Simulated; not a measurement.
Reactions of C$_{3}$H$_{5}$NO, SMILES `N#CCCO`.

Isolated molecules relaxed with PBE0-D4/def2-TZVP; ΔE leaves out vibrations. CBS: MP2 limit from def2 TZ/QZ plus the TZ coupled-cluster correction, frozen cores. This one scheme is used for every species, atoms too. DFT in def2-TZVPP. Open shells (•) are unrestricted, without spin–orbit coupling. Spin–orbit coupling would lower the free atoms: a little for C, O. Bonds to Br are less sure, by a few kJ/mol each and by 10 to 20 or more in all where they break to atoms, as the def2 sets lack core-valence functions. Scalar relativity is left out up to krypton. One conformer a species, not always the lowest.

```json
{"reaction": "`N#CCCO` → `CC(O)C#N`", "r2SCAN-D4 (kJ/mol)": "0", "ωB97X-V (kJ/mol)": "1", "ωB97M-V (kJ/mol)": "0", "CCSD(T)/CBS(def2) (kJ/mol)": "0"}
{"reaction": "`N#CCCO` + `NBCl` → `OCNBCl` + acetonitrile", "r2SCAN-D4 (kJ/mol)": "10", "ωB97X-V (kJ/mol)": "10", "ωB97M-V (kJ/mol)": "11", "CCSD(T)/CBS(def2) (kJ/mol)": "12"}
{"reaction": "`N#CCCO` + HBr → `N#CCBr` + CH₃OH", "r2SCAN-D4 (kJ/mol)": "49", "ωB97X-V (kJ/mol)": "50", "ωB97M-V (kJ/mol)": "50", "CCSD(T)/CBS(def2) (kJ/mol)": "49"}
{"reaction": "`N#CCCO` + `OCCO` → `OCCOCCO` + `C#N`", "r2SCAN-D4 (kJ/mol)": "67", "ωB97X-V (kJ/mol)": "61", "ωB97M-V (kJ/mol)": "62", "CCSD(T)/CBS(def2) (kJ/mol)": "61"}
{"reaction": "`N#CCCO` → 3 C• + 5 H• + N• + O•", "r2SCAN-D4 (kJ/mol)": "4205", "ωB97X-V (kJ/mol)": "4214", "ωB97M-V (kJ/mol)": "4225", "CCSD(T)/CBS(def2) (kJ/mol)": "4205"}
{"reaction": "`N#CCCO` → `C1=NCCO1`", "r2SCAN-D4 (kJ/mol)": "-7", "ωB97X-V (kJ/mol)": "-4", "ωB97M-V (kJ/mol)": "6", "CCSD(T)/CBS(def2) (kJ/mol)": "13"}
{"reaction": "`N#CCCO` + ethane → `CCCCC#N` + H₂O", "r2SCAN-D4 (kJ/mol)": "-45", "ωB97X-V (kJ/mol)": "-45", "ωB97M-V (kJ/mol)": "-48", "CCSD(T)/CBS(def2) (kJ/mol)": "-57"}
{"reaction": "`N#CCCO` → `COCC#N`", "r2SCAN-D4 (kJ/mol)": "52", "ωB97X-V (kJ/mol)": "51", "ωB97M-V (kJ/mol)": "53", "CCSD(T)/CBS(def2) (kJ/mol)": "56"}
{"reaction": "`N#CCCO` + `N[SiH3]` → `OCN[SiH3]` + acetonitrile", "r2SCAN-D4 (kJ/mol)": "2", "ωB97X-V (kJ/mol)": "3", "ωB97M-V (kJ/mol)": "4", "CCSD(T)/CBS(def2) (kJ/mol)": "6"}
```

Largest T1 diagnostic: 0.014, for `C#N`.

Wall times of runs on species here (2 to 17 atoms): PBE0-D4/def2-TZVPP single point (18 runs), 0.2 to 13 s each on 2 to 4 threads, plus one NVIDIA H100 GPU for 2 of the runs; PBE0-D4/def2-TZVP vibrational analysis (15 runs), 0.8 s to 5.5 min each on 2 to 4 threads, plus one NVIDIA H100 GPU for one of the runs. They ran on various AMD EPYC, Arm Neoverse and Intel Xeon processors (where recorded). Some hosts and some GPUs were shared, so the times are rough. The program was a development build.
